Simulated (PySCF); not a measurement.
Input of a run (PBE0-D3(BJ)/def2-SVP geometry optimisation, gas phase, def2 core potentials past Kr (PySCF 2.14.0)), started from GFN2-xTB:
```
{"job": {"xc": "PBE0", "basis": "def2-SVP", "d3": "d3bj", "grid": 1, "maxiter": 30, "shake": 0.03, "kind": "geom"}, "charge": 0, "multiplicity": 1}
W      0.102340    -0.010150    -0.823460
S      2.096550     0.387420    -0.233890
S     -0.004870    -0.987180    -2.772540
S     -1.026880     2.054100    -0.979690
C     -0.357050     2.866720     0.429120
H     -0.201700     2.186690     1.263700
H     -0.996120     3.667950     0.786760
H      0.641560     3.336170     0.117540
S     -0.918910    -1.329680     0.821520
C      0.055410    -2.853730     0.419490
H     -0.249400    -3.225320    -0.568800
H     -0.151250    -3.582280     1.173580
H      1.040960    -2.562810     0.388870
```

Output (energies in Eh, forces in Eh/bohr):
```
step   0  E = -1738.63696634  max force = 0.056520
step   1  E = -1738.65030590  max force = 0.013755
step   2  E = -1738.65143409  max force = 0.004636
step   3  E = -1738.65176573  max force = 0.001646
step   4  E = -1738.65187588  max force = 0.001218
step   5  E = -1738.65196636  max force = 0.001598
step   6  E = -1738.65216331  max force = 0.001287
step   7  E = -1738.65240911  max force = 0.001290
step   8  E = -1738.65257557  max force = 0.001591
step   9  E = -1738.65279040  max force = 0.002798
step  10  E = -1738.65300173  max force = 0.004604
step  11  E = -1738.65373670  max force = 0.005259
step  12  E = -1738.65466119  max force = 0.005019
step  13  E = -1738.65428561  max force = 0.008194
step  14  E = -1738.65554237  max force = 0.001953
step  15  E = -1738.65590296  max force = 0.002784
step  16  E = -1738.65624640  max force = 0.001497
step  17  E = -1738.65650894  max force = 0.001172
step  18  E = -1738.65664459  max force = 0.000607
step  19  E = -1738.65677980  max force = 0.000775
step  20  E = -1738.65643656  max force = 0.003354
step  21  E = -1738.65680945  max force = 0.001222
step  22  E = -1738.65689025  max force = 0.000702
step  23  E = -1738.65689640  max force = 0.000355
optimisation converged
```

Summarise the run.

The energy falls by 0.542 eV over 24 energy and gradient evaluations, the largest force component goes from 0.0565 to 3.6e-04 Eh/bohr, and the atoms move by 1.253 Å rms after alignment. The bond that changes most is C10–H13 (ends: carbon bonded to S and 3 H; hydrogen on carbon), which lengthens by 0.069 Å. Bonds longer at the end by more than 0.005 Å: 6 of 12; shorter: 5. Among the angles that change most is W1–S9–C10, from 94.7° to 103.9°. Among the dihedrals that turn most is S2–W1–S9–C10, from -71° to 43°. The energy rose by more than 1e-6 Eh at steps 13 and 20. The first step brought 67 % of the lowering.

What are the final bond lengths?

W1–S2 2.135 Å, W1–S3 2.121 Å, W1–S4 2.309 Å, W1–S9 2.307 Å, S4–C5 1.826 Å, C5–H6 1.097 Å, C5–H7 1.098 Å, C5–H8 1.098 Å, S9–C10 1.826 Å, C10–H11 1.099 Å, C10–H12 1.099 Å, C10–H13 1.097 Å. Numbering counts from 1 in the input's order; the species is `C[S][W](=[S])(=[S])[S]C` (WS2(SMe)2).

The run used 162 basis functions and 218 SCF cycles in all.

Not checked by PBE0-D3(BJ)/def2-SVP frequencies.

Cost: a run of the PBE0-D3(BJ)/def2-SVP geometry optimisation behind this (13 atoms in its input) took 8.4 min (wall time) on one thread of Arm Neoverse V2, with a peak memory of 0.69 GiB. The host was shared, so the time is rough.
